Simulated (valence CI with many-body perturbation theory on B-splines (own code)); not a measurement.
# Fm84+: electric-dipole lines

Calculated by valence CI with perturbative core correlation (CI+MBPT): six valence electrons over a frozen Dirac-Fock core [Ne], a basis of 9 s, 9 p, 8 d, 6 f, 3 g, 1 h functions for each j, with the one-electron correlation potential Σ1 (screened to all orders), the two-electron term Σ2, the three-electron term Σ3, Breit, model QED; selected single and double excitations, second order for the rest, scaled by the run's own slope (own B-spline code, finite nucleus).

The last digits are not significant, and no measured levels were compared; by estimate large intervals hold to a few tenths of a per cent, small ones and those within an open d or f shell to about a per cent. Among the levels kept, up to 1400 cm⁻¹ of a level comes from second order outside the variational space, and about a tenth of that is noise between levels of different J, which matters for small intervals.

Lines 101 to 150 of 203 in falling wavelength, among levels below 2311.2 eV, chosen from the strongest by gf and those to the six lowest levels. Wavelengths and rates use the calculated energies. Electric multipoles are in the length gauge with retardation, E1 and E2 with the static RPA response of the core. Weak lines are less certain than strong ones. Lines between different terms over intervals too small for the method are left out, as are lines whose strength nearly cancels. The highest levels of a list are the least certain.

Levels are named by their leading jj configuration (3d3/2^4 stands for four electrons in 3d with j = 3/2), which in mixed levels can hold well under half, so a name can repeat and another be missing. Letters in brackets count levels of one name in rising energy.

| λ vac (Å) | Upper | Lower | A (s⁻¹) | S (a.u.) |
| --- | --- | --- | --- | --- |
| 18.59 | (3s^2 3p1/2 3p3/2^2 3d5/2) J=1 [a] | (3s^2 3p1/2 3p3/2^3) J=2 | 4.19e+11 | 3.98e-03 |
| 18.27 | (3s^2 3p1/2^2 3d5/2^2) J=2 | (3s^2 3p1/2^2 3p3/2 3d5/2) J=1 | 8.06e+11 | 1.21e-02 |
| 18.25 | (3s^2 3p1/2 3p3/2^2 3d5/2) J=1 [a] | (3s^2 3p1/2 3p3/2^3) J=1 | 2.51e+11 | 2.25e-03 |
| 18.19 | (3s^2 3p1/2^2 3d5/2^2) J=4 | (3s^2 3p1/2^2 3p3/2 3d5/2) J=3 | 2.17e+12 | 5.80e-02 |
| 18.17 | (3s^2 3p1/2 3p3/2^2 3d5/2) J=0 | (3s^2 3p1/2 3p3/2^3) J=1 | 6.51e+11 | 1.93e-03 |
| 18.07 | (3s^2 3p1/2^2 3d3/2 3d5/2) J=3 | (3s^2 3p1/2^2 3p3/2 3d3/2) J=3 | 2.62e+11 | 5.34e-03 |
| 18.00 | (3s^2 3p1/2^2 3p3/2 3d5/2) J=2 | (3s^2 3p1/2^2 3p3/2^2) J=2 | 9.86e+11 | 1.42e-02 |
| 17.93 | (3s^2 3p1/2 3p3/2^2 3d5/2) J=2 [a] | (3s^2 3p1/2 3p3/2^3) J=2 | 2.22e+10 | 3.17e-04 |
| 17.80 | (3s^2 3p1/2^2 3d5/2^2) J=2 | (3s^2 3p1/2^2 3p3/2 3d5/2) J=3 | 4.18e+11 | 5.82e-03 |
| 17.73 | (3s^2 3p1/2^2 3d3/2 3d5/2) J=3 | (3s^2 3p1/2^2 3p3/2 3d3/2) J=2 | 1.23e+12 | 2.37e-02 |
| 17.67 | (3s^2 3p1/2^2 3d3/2 3d5/2) J=2 | (3s^2 3p1/2^2 3p3/2 3d3/2) J=1 | 9.68e+11 | 1.32e-02 |
| 17.66 | (3s^2 3p1/2^2 3p3/2 3d5/2) J=1 | (3s^2 3p1/2^2 3p3/2^2) J=0 | 1.55e+12 | 1.27e-02 |
| 17.66 | (3s^2 3p1/2^2 3d3/2 3d5/2) J=2 | (3s^2 3p1/2^2 3p3/2 3d3/2) J=3 | 5.29e+10 | 7.19e-04 |
| 17.62 | (3s^2 3p1/2 3p3/2^2 3d5/2) J=2 [a] | (3s^2 3p1/2 3p3/2^3) J=1 | 7.49e+10 | 1.01e-03 |
| 17.57 | (3s^2 3p1/2 3p3/2^2 3d5/2) J=2 [b] | (3s^2 3p1/2 3p3/2^3) J=2 | 4.99e+11 | 6.69e-03 |
| 17.53 | (3s^2 3p1/2^2 3d3/2 3d5/2) J=4 | (3s^2 3p1/2^2 3p3/2 3d3/2) J=3 | 1.64e+12 | 3.93e-02 |
| 17.52 | (3s^2 3p1/2 3p3/2^2 3d5/2) J=1 [b] | (3s^2 3p1/2 3p3/2^3) J=2 | 7.25e+11 | 5.78e-03 |
| 17.46 | (3s^2 3p1/2^2 3d3/2 3d5/2) J=1 | (3s^2 3p1/2^2 3p3/2 3d3/2) J=0 | 8.28e+11 | 6.52e-03 |
| 17.45 | (3s^2 3p1/2^2 3d3/2 3d5/2) J=1 | (3s^2 3p1/2^2 3p3/2 3d3/2) J=1 | 7.63e+11 | 6.00e-03 |
| 17.37 | (3s^2 3p1/2^2 3p3/2 3d5/2) J=3 | (3s^2 3p1/2^2 3p3/2^2) J=2 | 2.71e+12 | 4.92e-02 |
| 17.34 | (3s^2 3p1/2^2 3d3/2 3d5/2) J=2 | (3s^2 3p1/2^2 3p3/2 3d3/2) J=2 | 5.98e+11 | 7.69e-03 |
| 17.30 | (3s^2 3p1/2^2 3d5/2^2) J=0 | (3s^2 3p1/2^2 3p3/2 3d5/2) J=1 | 3.64e+12 | 9.30e-03 |
| 17.29 | (3s^2 3p1/2 3p3/2^2 3d5/2) J=3 [c] | (3s^2 3p1/2 3p3/2^3) J=2 | 3.25e+12 | 5.80e-02 |
| 17.27 | (3s^2 3p1/2 3p3/2^2 3d5/2) J=2 [b] | (3s^2 3p1/2 3p3/2^3) J=1 | 2.15e+12 | 2.74e-02 |
| 17.27 | (3s^2 3p1/2 3p3/2^2 3d5/2) J=2 [c] | (3s^2 3p1/2 3p3/2^3) J=2 | 2.22e+12 | 2.83e-02 |
| 17.22 | (3s^2 3p1/2 3p3/2^2 3d5/2) J=1 [b] | (3s^2 3p1/2 3p3/2^3) J=1 | 1.99e+12 | 1.51e-02 |
| 17.22 | (3s^2 3p1/2^2 3d5/2^2) J=4 | (3s^2 3p1/2^2 3p3/2 3d5/2) J=4 | 8.22e+11 | 1.86e-02 |
| 17.19 | (3s^2 3p1/2^2 3d5/2^2) J=2 | (3s^2 3p1/2^2 3p3/2 3d5/2) J=2 | 2.09e+12 | 2.62e-02 |
| 17.12 | (3s^2 3p1/2^2 3d3/2 3d5/2) J=1 | (3s^2 3p1/2^2 3p3/2 3d3/2) J=2 | 1.03e+11 | 7.62e-04 |
| 16.98 | (3s^2 3p1/2 3p3/2^2 3d5/2) J=2 [c] | (3s^2 3p1/2 3p3/2^3) J=1 | 1.41e+12 | 1.70e-02 |
| 16.95 | (3s^2 3p1/2^2 3p3/2 3d5/2) J=1 | (3s^2 3p1/2^2 3p3/2^2) J=2 | 1.97e+11 | 1.42e-03 |
| 12.00 | (3s^2 3p1/2^2 3d5/2^2) J=4 | (3s^2 3p1/2^2 3p3/2 3d3/2) J=3 | 4.44e+09 | 3.40e-05 |
| 11.83 | (3s^2 3p1/2^2 3d5/2^2) J=2 | (3s^2 3p1/2^2 3p3/2 3d3/2) J=1 | 5.09e+09 | 2.08e-05 |
| 11.83 | (3s^2 3p1/2^2 3d5/2^2) J=2 | (3s^2 3p1/2^2 3p3/2 3d3/2) J=3 | 1.33e+09 | 5.43e-06 |
| 11.68 | (3s^2 3p1/2^2 3d5/2^2) J=2 | (3s^2 3p1/2^2 3p3/2 3d3/2) J=2 | 2.02e+09 | 7.96e-06 |
| 11.42 | (3s^2 3p1/2^2 3d5/2^2) J=0 | (3s^2 3p1/2^2 3p3/2 3d3/2) J=1 | 2.94e+08 | 2.16e-07 |
| 10.20 | (3s^2 3p1/2 3p3/2^3) J=1 | (3s^2 3p1/2^2 3p3/2 3d3/2) J=0 | 2.12e+09 | 3.33e-06 |
| 10.20 | (3s^2 3p1/2 3p3/2^3) J=1 | (3s^2 3p1/2^2 3p3/2 3d3/2) J=1 | 3.77e+09 | 5.91e-06 |
| 10.09 | (3s^2 3p1/2 3p3/2^3) J=2 | (3s^2 3p1/2^2 3p3/2 3d3/2) J=1 | 1.40e+10 | 3.55e-05 |
| 10.09 | (3s^2 3p1/2 3p3/2^3) J=2 | (3s^2 3p1/2^2 3p3/2 3d3/2) J=3 | 5.62e+07 | 1.43e-07 |
| 10.08 | (3s^2 3p1/2 3p3/2^3) J=1 | (3s^2 3p1/2^2 3p3/2 3d3/2) J=2 | 1.39e+05 | 2.11e-10 |
| 9.984 | (3s^2 3p1/2 3p3/2^3) J=2 | (3s^2 3p1/2^2 3p3/2 3d3/2) J=2 | 1.16e+10 | 2.84e-05 |
| 8.186 | (3s 3p1/2^2 3p3/2^2 3d3/2) J=4 | (3s^2 3p1/2^2 3p3/2 3d5/2) J=3 | 1.44e+11 | 3.50e-04 |
| 8.085 | (3s 3p1/2^2 3p3/2^2 3d3/2) J=3 [a] | (3s^2 3p1/2^2 3p3/2 3d5/2) J=2 | 5.81e+10 | 1.06e-04 |
| 8.027 | (3s 3p1/2^2 3p3/2^2 3d3/2) J=2 [b] | (3s^2 3p1/2^2 3p3/2 3d5/2) J=1 | 8.21e+10 | 1.05e-04 |
| 7.987 | (3s 3p1/2^2 3p3/2^2 3d3/2) J=3 [b] | (3s^2 3p1/2^2 3p3/2 3d5/2) J=3 | 3.36e+10 | 5.91e-05 |
| 6.718 | (3s 3p1/2^2 3p3/2^2 3d3/2) J=2 [a] | (3s^2 3p1/2^2 3p3/2 3d3/2) J=1 | 3.01e+12 | 2.25e-03 |
| 6.716 | (3s 3p1/2^2 3p3/2^2 3d3/2) J=2 [a] | (3s^2 3p1/2^2 3p3/2 3d3/2) J=3 | 1.91e+10 | 1.43e-05 |
| 6.700 | (3s 3p1/2^2 3p3/2^2 3d3/2) J=1 [a] | (3s^2 3p1/2^2 3p3/2 3d3/2) J=0 | 3.56e+12 | 1.58e-03 |
| 6.698 | (3s 3p1/2^2 3p3/2^2 3d3/2) J=1 [a] | (3s^2 3p1/2^2 3p3/2 3d3/2) J=1 | 2.52e+12 | 1.12e-03 |

Run time: the calculation behind this took 12 min on one thread of Intel Xeon at 2.3 GHz. The host was shared, so the time is rough.
